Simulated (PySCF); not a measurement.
**Exercise with solution: chemical shift, span and skew from a shielding tensor**

Ga2(mu-F)2(F)4 (F6Ga2), SMILES [F][Ga]([F])[F].[F][Ga]([F])[F] (of the two monomers; the molecule is their bridged dimer), neutral, multiplicity 1. Atoms are numbered in the order given.

```xyz
8

Ga     0.0000     0.0000     1.4740
Ga     0.0000     0.0000    -1.4740
F     -1.2246     0.0000     0.0000
F      0.0000    -1.5481     2.2489
F      0.0000     1.5481     2.2489
F      1.2246     0.0000     0.0000
F      0.0000    -1.5481    -2.2489
F      0.0000     1.5481    -2.2489
```

The structure is a stationary point at B3LYP-D3(BJ)/def2-SVP. The isomer is the one that the SMILES or the coordinates give; other isomers of the formula were not compared.

GIAO shieldings from PySCF with HF/pcSseg-1, non-relativistic, no solvent. The symmetric part of the tensor of F4 has the principal values 414.5, 432.8, 470.3 ppm. The same nucleus in CFCl3 has σ = 238.5 ppm at this level (PySCF, at its B3LYP-D3(BJ)/def2-TZVP geometry).

### Question
Work out the isotropic shielding, the ¹⁹F shift against CFCl3, the span and the skew.

### Answer

σ(iso) = (σ11 + σ22 + σ33)/3 = 439.2 ppm. δ = σ(ref) − σ(iso) = 238.5 − (439.2) = -200.7 ppm.
Span Ω = σ33 − σ11 = 55.8 ppm. Skew κ = 3(σ(iso) − σ22)/Ω = 0.34. Tumbling in solution averages the tensor to δ; in a static solid the shielding alone would spread this spin-1/2 line over Ω.
